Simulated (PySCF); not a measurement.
Cartesian coordinates in Å; atom numbers follow the order of the lines, from 1:
```xyz
14

Zn   -0.0119   -0.0110    1.1250
C     0.0031   -0.0352    3.0528
H    -1.0139    0.0856    3.4571
H     0.6261    0.7808    3.4510
H     0.4080   -0.9871    3.4298
N    -0.0202    0.0058   -0.7255
Si    0.0170    1.5422   -1.5291
Si   -0.0256   -1.5162   -1.5571
H     1.2376    1.7280   -2.3794
H     0.0203    2.6192   -0.4829
H    -1.1744    1.7651   -2.4119
H    -1.2168   -1.6836   -2.4525
H    -0.0630   -2.6119   -0.5314
H     1.1943   -1.7255   -2.4027
```

[PySCF 2.14: structure optimised with PBE0-D3(BJ)/def2-SVP; GIAO B3LYP/pcSseg-1 (pcSseg-2 on Zn) shieldings; non-relativistic; averaged over atoms made equivalent by symmetry, fast rotation or ring inversion; one computed conformer; gas phase]

δ = σ(ref) − σ, references computed at the same level: TMS for 13C (σref 179.24) and 1H (σref 31.38) and 29Si (σref 337.86); 15N (σref 263.54) against NH3.

| atoms | nucleus | count | δ (ppm) |
| --- | --- | --- | --- |
| N6 | 15N | 1 | ? |
| H9/H10/H11/H12/H13/H14 | 1H | 6 | 4.78 |
| H3/H4/H5 | 1H | 3 | -0.09 |
| C2 | 13C | 1 | -17.7 |
| Si7/Si8 | 29Si | 2 | ? |

Problem. Fill in the missing shifts.

Solution. 
- N6: 15.2 ppm, nitrogen bonded to 2 Si, Zn
- Si7/Si8: -59.8 ppm, silicon bonded to N, 3 H

Shifts are as computed, not scaled to solution data. Of 1309 compounds with measured shifts, 239 miss one by over three times the rms of a fit or turn the order of signals round; such compounds aren't used in these exercises. Experimental scales use liquid or dissolved standards, which lie at an offset from isolated NH3 (liquid NH3: subtract about 20 ppm).

The B3LYP/pcSseg-1 Zn:pcSseg-2 NMR shielding run behind this (14 atoms in its input) took 38 s of wall time on one thread of Arm Neoverse V1, with a peak memory of 1.1 GiB. The host was shared with other jobs, which can slow a run.
